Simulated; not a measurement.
Reactions of `B[SiH2]C`.

Isolated molecules relaxed with PBE0-D4/def2-TZVP; ΔE leaves out vibrations. CBS: MP2 limit from def2 TZ/QZ plus the TZ coupled-cluster correction, frozen cores. This one scheme is used for every species. DFT in def2-TZVPP. B3LYP here is the variant with VWN-RPA as its local correlation; programs differ in this. Open shells (•) are unrestricted, without spin–orbit coupling. Elements past krypton have def2 core potentials. For Br, Sb, Se outer-core shells are correlated without core-valence functions, which leaves a few kJ/mol of doubt a bond. Scalar relativity is left out up to krypton. One conformer a species, not always the lowest.

```
                                            reaction  PBE0-D4 (kJ/mol)  PBE-D4 (kJ/mol)  B3LYP-D4 (kJ/mol)  CCSD(T)/CBS(def2) (kJ/mol)
                `B[SiH2]C` + HBr → `B[SiH2]Br` + CH₄              -103             -100               -104                        -105
        `B[SiH2]C` + `C[SeH]` → `B[Se]C` + `C[SiH3]`              -125             -128               -126                        -129
     `B[SiH2]C` + `CC(=O)O` → `C[SiH2]OC(C)=O` + BH₃               -92              -84               -108                        -109
                  `B[SiH2]C` → `[BH2]`• + `C[SiH2]`•               365              366                362                         377
                        `B[SiH2]C` → `BC` + `[SiH2]`               218              212                198                         205
               `B[SiH2]C` + `BO` → `BOB` + `C[SiH3]`              -126             -120               -137                        -135
         `B[SiH2]C` + `CCCCl` → `BCCCCl` + `C[SiH3]`               -24              -22                -26                         -26
`B[SiH2]C` + `[SH][SbH2]` → `C[SiH2][S][SbH2]` + BH₃               -82              -76                -85                         -89
             `B[SiH2]C` + `OBF` → `B[SiH2]OBF` + CH₄               -85              -81                -97                         -93
             `B[SiH2]C` + `CCO` → `CCO[SiH2]C` + BH₃              -100              -93               -117                        -115
```

Largest T1 diagnostic: 0.015, for `CC(=O)O`.

Wall-clock times of runs on species here (2 to 15 atoms): PBE-D4/def2-TZVPP single point (24 runs), 0.3 to 7 s each on 2 to 4 threads, plus one NVIDIA H100 GPU for 2 of the runs; B3LYP-D4/def2-TZVPP single point (24 runs), 0.3 to 9.5 s each on 2 to 4 threads, plus one NVIDIA H100 GPU for 2 of the runs; CCSD(T)/def2-TZVPP single point (24 runs), 0.35 s to 7.6 min each on 2 to 4 threads, plus one NVIDIA H100 GPU for 3 of the runs; PBE0-D4/def2-TZVP vibrational analysis (20 runs), 0.9 s to 3.3 min each on 2 to 4 threads. They ran on various AMD EPYC, Arm Neoverse and Intel Xeon processors (where recorded). Some hosts and some GPUs were shared, so the times are rough. The program was a development build.
